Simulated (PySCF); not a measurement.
Someone meant to run PBE0/def2-SV(P) (PySCF) on ClLi, charge +1, doublet, geometry from GFN2-xTB (such geometries of metal compounds can be far from the true shape) (a state made from the parent by changing its charge; the spin is typed, not shown lowest).

PySCF was given this input:
```python
from pyscf import gto, scf, dft

mol = gto.Mole()
mol.atom = '''
    Li   -0.000000   -0.000000   -1.950784
    Cl    0.000000    0.000000    0.344256
'''
mol.basis = 'def2-sv(p)'
mol.charge = 1
mol.spin = 1
mol.verbose = 4
mol.build()

mf = dft.RKS(mol)
mf.xc = 'pbe0'
mf.kernel()
```

What the program printed (banner, timings and long lists left out):

```
PySCF version 2.14.0

[INPUT] verbose = 4
[INPUT] num. atoms = 2
[INPUT] num. electrons = 19
[INPUT] charge = 1
[INPUT] spin (= nelec alpha-beta = 2S) = 1
[INPUT] symmetry False subgroup None
[INPUT] Mole.unit = angstrom
[INPUT] Symbol           X                Y                Z      unit          X                Y                Z       unit  Magmom
[INPUT]  1 Li     0.000000000000   0.000000000000  -1.950784000000 AA    0.000000000000   0.000000000000  -3.686447488184 Bohr   0.0
[INPUT]  2 Cl     0.000000000000   0.000000000000   0.344256000000 AA    0.000000000000   0.000000000000   0.650549556738 Bohr   0.0

nuclear repulsion = 11.7592886210785
number of shells = 13
number of NR pGTOs = 52
number of NR cGTOs = 27
basis = def2-sv(p)
ecp = {}

******** <class 'pyscf.dft.roks.ROKS'> ********
method = ROKS
initial guess = minao
damping factor = 0
level_shift factor = 0
DIIS = <class 'pyscf.scf.diis.CDIIS'>
diis_start_cycle = 1
diis_space = 8
diis_damp = 0
SCF conv_tol = 1e-09
SCF conv_tol_grad = None
SCF max_cycles = 50
direct_scf = True
direct_scf_tol = 1e-13
num. doubly occ = 9  num. singly occ = 1
XC library pyscf.dft.libxc version 7.1.2
    S. Lehtola, C. Steigemann, M. J. T. Oliveira, and M. A. L. Marques,  SoftwareX 7, 1–5 (2018)
XC functionals = pbe0
    C. Adamo and V. Barone,  J. Chem. Phys. 110, 6158 (1999)
    M. Ernzerhof and G. E. Scuseria,  J. Chem. Phys. 110, 5029 (1999)
radial grids:
    Treutler-Ahlrichs [JCP 102, 346 (1995); DOI:10.1063/1.469408] (M4) radial grids

becke partition: Becke, JCP 88, 2547 (1988); DOI:10.1063/1.454033
pruning grids: <function nwchem_prune>
grids dens level: 3
symmetrized grids: False
atomic radii adjust function: <function treutler_atomic_radii_adjust>
small_rho_cutoff = 0
Set gradient conv threshold to 3.16228e-05
tot grids = 32608
init E= -467.289215787001
  HOMO = -0.384232561710466  LUMO = -0.0852650217913515  gap/eV = 8.13532
cycle= 1 E= -467.113991649525  delta_E= 0.175  |g|= 0.0806  |ddm|= 0.894
  HOMO = -0.564546983261938  LUMO = -0.221475354749814  gap/eV = 9.33545
cycle= 2 E= -467.116585906764  delta_E= -0.00259  |g|= 0.0353  |ddm|= 0.126
  HOMO = -0.550678062405318  LUMO = -0.217294645289882  gap/eV = 9.07182
cycle= 3 E= -467.116906563706  delta_E= -0.000321  |g|= 0.00458  |ddm|= 0.0345
  HOMO = -0.551873579173039  LUMO = -0.216487538422477  gap/eV = 9.12632
cycle= 4 E= -467.116912644925  delta_E= -6.08e-06  |g|= 0.000507  |ddm|= 0.00522
  HOMO = -0.551740577464661  LUMO = -0.216477912097841  gap/eV = 9.12296
cycle= 5 E= -467.116912714576  delta_E= -6.97e-08  |g|= 0.000139  |ddm|= 0.00049
  HOMO = -0.551764454193038  LUMO = -0.216463620749849  gap/eV = 9.12400
cycle= 6 E= -467.116912720971  delta_E= -6.4e-09  |g|= 4.42e-06  |ddm|= 0.000126
  HOMO = -0.551762048327922  LUMO = -0.216462362516272  gap/eV = 9.12397
cycle= 7 E= -467.11691272098  delta_E= -8.64e-12  |g|= 3.91e-07  |ddm|= 5.65e-06
  HOMO = -0.551762296735769  LUMO = -0.216462355744163  gap/eV = 9.12398
Extra cycle  E= -467.116912720981  delta_E= -5.68e-13  |g|= 2.55e-07  |ddm|= 8.94e-07
converged SCF energy = -467.116912720981
```

Q: Find the mistake and give the fix.

A: A restricted method was typed for an open shell. The run ends without an error, but with the result of another method (restricted open-shell): -467.11691 Eh against -467.11846 Eh for the correct input (0.97 kcal/mol). Mend: use the unrestricted one.
```diff
-mf = dft.RKS(mol)
+mf = dft.UKS(mol)
 mf.xc = 'pbe0'
```
